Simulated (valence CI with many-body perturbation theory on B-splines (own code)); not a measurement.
## Fl CX: electric-dipole lines

Computed by relativistic CI+MBPT: three valence electrons over a frozen Dirac-Fock core [He], a basis of 11 s, 11 p, 9 d, 7 f, 5 g, 2 h, 1 i functions for each j, with the one-electron correlation potential Σ1, the two-electron term Σ2, the three-electron term Σ3, Breit, model QED; selected CI, second order for the rest (own B-spline code, finite nucleus).

No measured spectrum was set against this ion. As an estimate, large intervals hold to a few tenths of a per cent, small ones and those within an open d or f shell to about a per cent. The start configuration was taken from a lighter ion of the sequence.

Lines 201 to 250 of 296 in falling wavelength, among levels below 382260 × 10³ cm⁻¹, chosen from the strongest by gf and those to the six lowest levels. Wavelengths and rates use the calculated energies. Electric multipoles are in the length gauge, E1 and E2 with the static RPA response of the core. Weak lines are less certain than strong ones. Lines between different terms over intervals too small for the method are left out, as are lines whose strength nearly cancels. The highest levels of a list are the least certain.

Levels are named by their leading jj configuration (3d3/2^4 stands for four electrons in 3d with j = 3/2), which in mixed levels can hold well under half, so a name can repeat and another be missing. Letters in brackets count levels of one name in rising energy.

| λ vac (Å) | Upper | Lower | A (s⁻¹) | S (a.u.) |
| --- | --- | --- | --- | --- |
| 0.4994 | (2s 2p1/2 3d5/2) J=3/2 | (2s 2p1/2 2p3/2) J=5/2 | 8.97e+13 | 2.21e-05 |
| 0.4992 | (2s^2 3d5/2) J=5/2 | (2s^2 2p3/2) J=3/2 | 9.42e+15 | 3.47e-03 |
| 0.4989 | (2s 2p1/2 3d5/2) J=5/2 [b] | (2s 2p1/2 2p3/2) J=3/2 [a] | 6.11e+14 | 2.25e-04 |
| 0.4988 | (2s 2p1/2 3d5/2) J=3/2 | (2s 2p1/2 2p3/2) J=3/2 [a] | 6.20e+14 | 1.52e-04 |
| 0.4029 | (2s 2p1/2 4s) J=1/2 [a] | (2s 2p1/2 2p3/2) J=3/2 [b] | 1.12e+14 | 7.24e-06 |
| 0.4024 | (2s 2p1/2 4s) J=3/2 | (2s 2p1/2 2p3/2) J=3/2 [b] | 1.26e+14 | 1.63e-05 |
| 0.4022 | (2s 2p1/2 4s) J=1/2 [b] | (2s 2p1/2 2p3/2) J=3/2 [b] | 4.45e+14 | 2.86e-05 |
| 0.4004 | (2s 2p1/2 4s) J=1/2 [a] | (2s 2p1/2 2p3/2) J=3/2 [a] | 7.17e+14 | 4.54e-05 |
| 0.4004 | (2s 2p1/2 4s) J=3/2 | (2s 2p1/2 2p3/2) J=5/2 | 6.49e+14 | 8.22e-05 |
| 0.4000 | (2s^2 4s) J=1/2 | (2s^2 2p3/2) J=3/2 | 8.56e+14 | 5.41e-05 |
| 0.4000 | (2s 2p1/2 4s) J=3/2 | (2s 2p1/2 2p3/2) J=3/2 [a] | 5.77e+13 | 7.28e-06 |
| 0.3827 | (2s 2p1/2 4d3/2) J=3/2 [a] | (2s 2p1/2 2p3/2) J=3/2 [b] | 1.64e+14 | 1.82e-05 |
| 0.3823 | (2s 2p1/2 4d3/2) J=5/2 | (2s 2p1/2 2p3/2) J=3/2 [b] | 3.63e+13 | 6.01e-06 |
| 0.3823 | (2s^2 3p1/2) J=1/2 | (2s 2p1/2^2) J=1/2 | 5.74e+13 | 3.16e-06 |
| 0.3822 | (2s 2p1/2 4d3/2) J=3/2 [b] | (2s 2p1/2 2p3/2) J=3/2 [b] | 1.36e+14 | 1.50e-05 |
| 0.3822 | (2s 2p1/2 4d3/2) J=1/2 | (2s 2p1/2 2p3/2) J=3/2 [b] | 1.45e+14 | 7.98e-06 |
| 0.3808 | (2s 2p1/2 3s) J=1/2 [a] | (2s 2p1/2^2) J=1/2 | 2.22e+14 | 1.21e-05 |
| 0.3805 | (2s 2p1/2 3s) J=3/2 | (2s 2p1/2^2) J=1/2 | 4.22e+14 | 4.59e-05 |
| 0.3805 | (2s 2p1/2 4d3/2) J=3/2 [a] | (2s 2p1/2 2p3/2) J=3/2 [a] | 3.03e+14 | 3.29e-05 |
| 0.3805 | (2s 2p1/2 4d3/2) J=5/2 | (2s 2p1/2 2p3/2) J=5/2 | 4.27e+14 | 6.96e-05 |
| 0.3804 | (2s 2p1/2 4d3/2) J=3/2 [b] | (2s 2p1/2 2p3/2) J=5/2 | 1.20e+14 | 1.30e-05 |
| 0.3801 | (2s 2p1/2 4d3/2) J=5/2 | (2s 2p1/2 2p3/2) J=3/2 [a] | 2.44e+13 | 3.97e-06 |
| 0.3801 | (2s^2 4d3/2) J=3/2 | (2s^2 2p3/2) J=3/2 | 4.90e+14 | 5.31e-05 |
| 0.3800 | (2s 2p1/2 4d3/2) J=3/2 [b] | (2s 2p1/2 2p3/2) J=3/2 [a] | 1.34e+14 | 1.45e-05 |
| 0.3800 | (2s 2p1/2 4d3/2) J=1/2 | (2s 2p1/2 2p3/2) J=3/2 [a] | 6.74e+13 | 3.65e-06 |
| 0.3794 | (2s 2p1/2 3s) J=1/2 [b] | (2s 2p1/2^2) J=1/2 | 1.69e+14 | 9.11e-06 |
| 0.3793 | (2s 2p3/2 3s) J=3/2 [a] | (2s 2p1/2 2p3/2) J=3/2 [b] | 3.32e+13 | 3.57e-06 |
| 0.3790 | (2s 2p1/2 4d5/2) J=5/2 [a] | (2s 2p1/2 2p3/2) J=3/2 [b] | 6.07e+14 | 9.79e-05 |
| 0.3785 | (2s 2p1/2 4d5/2) J=3/2 | (2s 2p1/2 2p3/2) J=1/2 | 2.37e+15 | 2.54e-04 |
| 0.3785 | (2s 2p1/2 4d5/2) J=5/2 [b] | (2s 2p1/2 2p3/2) J=3/2 [b] | 2.07e+15 | 3.33e-04 |
| 0.3785 | (2s 2p1/2 4d5/2) J=3/2 | (2s 2p1/2 2p3/2) J=3/2 [b] | 5.70e+14 | 6.10e-05 |
| 0.3784 | (2p1/2^2 4d5/2) J=5/2 | (2p1/2^2 2p3/2) J=3/2 | 2.96e+15 | 4.75e-04 |
| 0.3782 | (2s^2 3s) J=1/2 | (2s^2 2p1/2) J=1/2 | 4.25e+14 | 2.27e-05 |
| 0.3782 | (2s 2p3/2 3s) J=5/2 | (2s 2p1/2 2p3/2) J=5/2 | 3.50e+14 | 5.61e-05 |
| 0.3778 | (2s 2p3/2 3s) J=5/2 | (2s 2p1/2 2p3/2) J=3/2 [a] | 3.99e+14 | 6.37e-05 |
| 0.3778 | (2s 2p3/2 3s) J=1/2 | (2s 2p1/2 2p3/2) J=3/2 [b] | 5.58e+14 | 2.97e-05 |
| 0.3775 | (2s 2p3/2 3s) J=3/2 [b] | (2s 2p1/2 2p3/2) J=3/2 [b] | 1.57e+14 | 1.67e-05 |
| 0.3774 | (2s 2p3/2 3s) J=3/2 [a] | (2s 2p1/2 2p3/2) J=5/2 | 3.43e+14 | 3.64e-05 |
| 0.3772 | (2s 2p1/2 4p3/2) J=5/2 | (2s^2 2p3/2) J=3/2 | 5.69e+13 | 9.05e-06 |
| 0.3771 | (2s 2p3/2 3s) J=3/2 [a] | (2s 2p1/2 2p3/2) J=3/2 [a] | 6.92e+13 | 7.32e-06 |
| 0.3767 | (2s 2p1/2 4d5/2) J=5/2 [a] | (2s 2p1/2 2p3/2) J=3/2 [a] | 2.39e+15 | 3.78e-04 |
| 0.3767 | (2s 2p1/2 4d5/2) J=7/2 | (2s 2p1/2 2p3/2) J=5/2 | 3.08e+15 | 6.50e-04 |
| 0.3767 | (2s 2p1/2 4d5/2) J=5/2 [b] | (2s 2p1/2 2p3/2) J=5/2 | 4.42e+14 | 6.99e-05 |
| 0.3766 | (2s 2p1/2 4d5/2) J=3/2 | (2s 2p1/2 2p3/2) J=5/2 | 3.15e+13 | 3.32e-06 |
| 0.3763 | (2s^2 4d5/2) J=5/2 | (2s^2 2p3/2) J=3/2 | 3.03e+15 | 4.78e-04 |
| 0.3763 | (2s 2p1/2 4d5/2) J=5/2 [b] | (2s 2p1/2 2p3/2) J=3/2 [a] | 4.72e+14 | 7.45e-05 |
| 0.3763 | (2s 2p1/2 4d5/2) J=3/2 | (2s 2p1/2 2p3/2) J=3/2 [a] | 1.98e+14 | 2.08e-05 |
| 0.3740 | (2s 2p1/2 3p1/2) J=1/2 [a] | (2s^2 2p1/2) J=1/2 | 1.59e+15 | 8.22e-05 |
| 0.3740 | (2p1/2 2p3/2 3p1/2) J=3/2 [a] | (2s 2p1/2 2p3/2) J=1/2 | 1.89e+15 | 1.95e-04 |
| 0.3739 | (2p1/2 2p3/2 3p1/2) J=1/2 | (2s 2p1/2 2p3/2) J=3/2 [b] | 5.88e+14 | 3.04e-05 |

The run behind this took 1.8 min of wall time on one thread of Arm Neoverse V1. The host was shared, so the time is rough.
